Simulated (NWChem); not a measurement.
System: GaH5O2; SMILES of its parts O.[OH][GaH2]

Here is an NWChem input.

```
start job
memory heap 200 mb stack 900 mb global 1100 mb
geometry units angstroms noautoz
  Ga     0.540890     0.250572     0.017770
  H      1.095967     0.722469    -1.379652
  H      1.302571     0.027203     1.379603
  O     -1.296690     0.557535     0.304916
  H     -1.709909     1.124223    -0.371248
  O     -0.352396    -1.696456    -0.304224
  H     -1.162906    -1.122429    -0.085575
  H     -0.227756    -2.272310     0.475474
end
basis spherical
  Ga library 6-31g*
  H library 6-31g*
  O library 6-31g*
end
dft
  xc scan
  grid xcoarse
  iterations 150
  mulliken
end
task dft gradient
```

Output (shortened):

```
             Northwest Computational Chemistry Package (NWChem) 7.3.0
             --------------------------------------------------------

 C1  symmetry detected

                             Geometry "geometry" -> ""
                             -------------------------

 Output coordinates in angstroms (scale by  1.889725989 to convert to a.u.)

  No.       Tag          Charge          X              Y              Z
 ---- ---------------- ---------- -------------- -------------- --------------
    1 Ga                  31.0000     0.27424794     0.50409193    -0.00011116
    2 H                    1.0000     0.75114651     1.04662054    -1.40075957
    3 H                    1.0000     0.82497101     0.82128931     1.44236265
    4 O                    8.0000    -1.50777742    -0.10676794     0.06782403
    5 H                    1.0000    -2.02800261     0.11259682    -0.72610786
    6 O                    8.0000     0.47628437    -1.65130977    -0.07746001
    7 H                    1.0000    -0.53253987    -1.53232574    -0.02890808
    8 H                    1.0000     0.73468313    -2.01040894     0.79394679

 Effective nuclear repulsion energy (a.u.)     210.4682115944

                                 NWChem DFT Module
                                 -----------------

 Summary of "ao basis" -> "ao basis" (spherical)
 ------------------------------------------------------------------------------
       Tag                 Description            Shells   Functions and Types
 ---------------- ------------------------------  ------  ---------------------
 Ga                          6-31g*                 12       32   5s4p3d
 H                           6-31g*                  2        2   2s
 O                           6-31g*                  6       14   3s2p1d

            General Information
            -------------------
          SCF calculation type: DFT
          Wavefunction type:  closed shell.
          No. of atoms     :     8
          No. of electrons :    52
           Alpha electrons :    26
            Beta electrons :    26
          Charge           :     0
          Spin multiplicity:     1
          Use of symmetry is: off; symmetry adaption is: off
          Maximum number of iterations: 150
          AO basis - number of functions:    70
                     number of shells:    34
          Convergence on energy requested:  1.00D-06
          Convergence on density requested:  1.00D-05
          Convergence on gradient requested:  5.00D-04

              XC Information
              --------------
                         SCAN Method XC Functional
                  SCAN metaGGA Exchange Functional  1.000
                        SCAN Correlation Potential  1.000

             Grid Information
             ----------------
          Grid used for XC integration:  xcoarse
          Radial quadrature: Mura-Knowles
          Angular quadrature: Lebedev.
          Tag              B.-S. Rad. Rad. Pts. Rad. Cut. Ang. Pts.
          ---              ---------- --------- --------- ---------
          Ga                  1.30       75           7.0       194
          H                   0.35       21           9.0       194
          O                   0.60       21           8.0       194
          Grid pruning is: on
          Number of quadrature shells:   222
          Spatial weights used:  Erf1

      Superposition of Atomic Density Guess
      -------------------------------------

 Sum of atomic energies:       -2074.94526547

      Non-variational initial energy
      ------------------------------

 Total energy =   -2075.551430
 1-e energy   =   -3311.575722
 2-e energy   =    1025.556080
 HOMO         =      -0.350179
 LUMO         =       0.030861

     ---------------------------------------------
      Total Density - Mulliken Population Analysis
     ---------------------------------------------

    Atom       Charge   Shell Charges
 -----------   ------   -------------------------------------------------------
    1 Ga  31    30.38   2.00  2.00  6.00  2.00  5.99  1.06  0.97  0.12  0.14  6.85  2.97  0.28
    2 H    1     1.05   0.45  0.59
    3 H    1     1.06   0.46  0.60
    4 O    8     9.19   2.00  0.94  3.15  0.94  2.14  0.01
    5 H    1     0.45   0.36  0.10
    6 O    8     9.00   2.00  0.92  3.05  0.94  2.07  0.01
    7 H    1     0.44   0.33  0.11
    8 H    1     0.44   0.35  0.10

[...]

                         DFT ENERGY GRADIENTS

    atom               coordinates                        gradient
                 x          y          z           x          y          z
   1 Ga      0.518253   0.952596  -0.000210   -0.003461  -0.002776  -0.001041
   2 H       1.419461   1.977826  -2.647052    0.004345   0.004896  -0.013552
   3 H       1.558969   1.552012   2.725670    0.004823   0.003300   0.014647
   4 O      -2.849286  -0.201762   0.128169   -0.000737  -0.002216   0.004474
   5 H      -3.832369   0.212777  -1.372145   -0.006234   0.001286  -0.005103
   6 O       0.900047  -3.120523  -0.146378    0.008491  -0.001071  -0.007384
   7 H      -1.006354  -2.895676  -0.054628   -0.008949   0.000600   0.000929
   8 H       1.388350  -3.799122   1.500342    0.001721  -0.004019   0.007031
```

Level: SCAN/6-31G* (spherical d). Structure relaxed at the PBE-D3(BJ)/def2-SVP level.
